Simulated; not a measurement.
Trend from Tl to U: ionisation energy by Delta-SCF between NIST ground configurations, and size. Method: scalar-relativistic Kohn-Sham, BLYP, spin-polarised, spherical densities, finite nucleus; open shells are filled with parallel spins first (spin-orbit coupling, left out, can overturn this in heavy ions); Fermi nuclear charge, rms radius of each element as measured or else 0.836 A^(1/3) + 0.57 fm; computed with a radial shooting solver on a logarithmic mesh with Libxc functionals.

| species | configuration | IE (eV) | NIST (eV) | kind | r at 0.001 e/bohr^3 (bohr) |
|---|---|---|---|---|---|
| Tl | [Hg] 6p1 | 5.285 | 6.108 | exp. | 4.60 |
| Pb | [Hg] 6p2 | 6.822 | 7.417 | exp. | 4.75 |
| Bi | [Hg] 6p3 | 8.268 | 7.286 | exp. | 4.76 |
| Po | [Hg] 6p4 | 8.323 | 8.418 | exp. | 4.74 |
| At | [Hg] 6p5 | 9.888 | 9.318 | exp. | 4.68 |
| Rn | [Rn] | 11.434 | 10.749 | exp. | 4.59 |
| Fr | [Rn] 7s1 | 4.120 | 4.073 | exp. | 4.93 |
| Ra | [Rn] 7s2 | 5.263 | 5.278 | exp. | 5.49 |
| Ac | [Rn] 6d1 7s2 | 5.033 | 5.380 | exp. | 5.53 |
| Th | [Rn] 6d2 7s2 | 6.261 | 6.307 | exp. | 5.46 |
| Pa | [Rn] 5f2 6d1 7s2 | 5.442 | 5.9 | semi-emp. | 5.41 |
| U | [Rn] 5f3 6d1 7s2 | 5.511 | 6.194 | exp. | 5.36 |

Reference values: NIST Atomic Spectra Database (exp. = measured, semi-emp. = semi-empirical, theory = theoretical value adopted there). Open shells are spherical and high-spin; term and fine-structure splittings are not resolved. Spin-orbit splitting is averaged out at the scalar-relativistic level.

Timing: 24 timed runs behind this took 0.41 to 0.48 s of wall time each (median 0.43 s), on one thread (processor not recorded).
